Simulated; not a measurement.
**What each rung costs, and what it gives**

Saddle point of CH5NOSi, closed shell (CH₅NOSi ([NH2][C]([O])[SiH3]) → CH₅NOSi ([NH2][C]([OH])[SiH2]); bonds formed: H1–O5; bonds broken: H1–Si2), PBE0-D4/def2-TZVP structure:

```xyz
9
angstrom
H -1.2914 -0.8687 -1.0309
Si 0.4091 -0.3613 -1.4726
C -0.3749 -0.0437 0.2887
N -0.0251 0.5002 1.4375
O -1.5390 -0.5452 0.1582
H 1.7016 -1.0881 -1.2078
H 0.8973 0.9832 -1.9416
H 0.8892 0.8976 1.5518
H -0.6667 0.5260 2.2167
```

Barriers are electronic and count from the start structure reached by relaxing down the imaginary mode.

Basis: as named in each row; cores frozen in the correlated methods. B3LYP uses VWN-RPA correlation. Extrapolation: Hartree–Fock as exp(−7.88 √X), correlation as X^−2.97.

Times are rough, for one single point on 4 threads of a shared host (Arm Neoverse V2).

The estimate by CCSD(T) at an estimated basis limit (MP2 extrapolated from triple and quadruple zeta, plus CCSD(T) − MP2 in triple zeta) is 53.13 kcal/mol.

```json
{"method": "HF", "basis": "STO-3G", "time (s)": "under 1", "barrier (kcal/mol)": "79.75", "method less estimate": "26.62"}
{"method": "PBE-D4", "basis": "STO-3G", "time (s)": "under 1", "barrier (kcal/mol)": "51.68", "method less estimate": "-1.45"}
{"method": "SPW92", "basis": "def2-SVP", "time (s)": "under 1", "barrier (kcal/mol)": "37.71", "method less estimate": "-15.42"}
{"method": "B3LYP-D4", "basis": "6-31G", "time (s)": "under 1", "barrier (kcal/mol)": "48.20", "method less estimate": "-4.93"}
{"method": "PBE-D4", "basis": "def2-SVP", "time (s)": "under 1", "barrier (kcal/mol)": "43.48", "method less estimate": "-9.65"}
{"method": "PBE0-D4", "basis": "def2-SVP", "time (s)": "under 1", "barrier (kcal/mol)": "47.81", "method less estimate": "-5.32"}
{"method": "SPW92", "basis": "def2-TZVPP", "time (s)": "under 1", "barrier (kcal/mol)": "39.65", "method less estimate": "-13.48"}
{"method": "BLYP-D4", "basis": "def2-TZVPP", "time (s)": "1", "barrier (kcal/mol)": "48.98", "method less estimate": "-4.15"}
{"method": "PBE-D4", "basis": "def2-TZVPP", "time (s)": "1", "barrier (kcal/mol)": "45.01", "method less estimate": "-8.12"}
{"method": "CCSD(T)", "basis": "def2-SVP", "time (s)": "2", "barrier (kcal/mol)": "53.49", "method less estimate": "0.36"}
{"method": "B3LYP-D4", "basis": "def2-TZVPP", "time (s)": "2", "barrier (kcal/mol)": "51.88", "method less estimate": "-1.25"}
{"method": "BHLYP-D4", "basis": "def2-TZVPP", "time (s)": "2", "barrier (kcal/mol)": "56.80", "method less estimate": "3.67"}
{"method": "PBE0-D4", "basis": "def2-TZVPP", "time (s)": "2", "barrier (kcal/mol)": "48.98", "method less estimate": "-4.15"}
{"method": "CAM-B3LYP-D4", "basis": "def2-TZVPP", "time (s)": "2", "barrier (kcal/mol)": "53.09", "method less estimate": "-0.04"}
{"method": "wB97M-V", "basis": "def2-SVP", "time (s)": "3", "barrier (kcal/mol)": "49.41", "method less estimate": "-3.71"}
{"method": "r2SCAN-D4", "basis": "def2-TZVPP", "time (s)": "3", "barrier (kcal/mol)": "49.56", "method less estimate": "-3.57"}
{"method": "r2SCAN0-D4", "basis": "def2-TZVPP", "time (s)": "3", "barrier (kcal/mol)": "51.91", "method less estimate": "-1.22"}
{"method": "RPA on PBE", "basis": "def2-TZVPP", "time (s)": "3", "barrier (kcal/mol)": "51.52", "method less estimate": "-1.61"}
{"method": "B2PLYP", "basis": "def2-TZVPP", "time (s)": "3", "barrier (kcal/mol)": "53.25", "method less estimate": "0.12"}
{"method": "PBE-QIDH", "basis": "def2-TZVPP", "time (s)": "3", "barrier (kcal/mol)": "52.64", "method less estimate": "-0.49"}
{"method": "wB97X-V", "basis": "def2-TZVPP", "time (s)": "4", "barrier (kcal/mol)": "53.55", "method less estimate": "0.42"}
{"method": "wB97M-V", "basis": "def2-TZVPP", "time (s)": "6", "barrier (kcal/mol)": "51.45", "method less estimate": "-1.68"}
{"method": "B97M-V", "basis": "def2-TZVPP", "time (s)": "6", "barrier (kcal/mol)": "50.36", "method less estimate": "-2.77"}
{"method": "MP2", "basis": "def2-QZVPP", "time (s)": "13", "barrier (kcal/mol)": "54.11", "method less estimate": "0.98"}
{"method": "CCSD(T)", "basis": "def2-TZVPP", "time (s)": "45", "barrier (kcal/mol)": "52.79", "method less estimate": "-0.34"}
```

All methods are single points on the PBE0-D4 structures.

The T1 diagnostic stays at or below 0.020.

Labels in which every atom is bracketed show which atoms are joined, not bond orders.
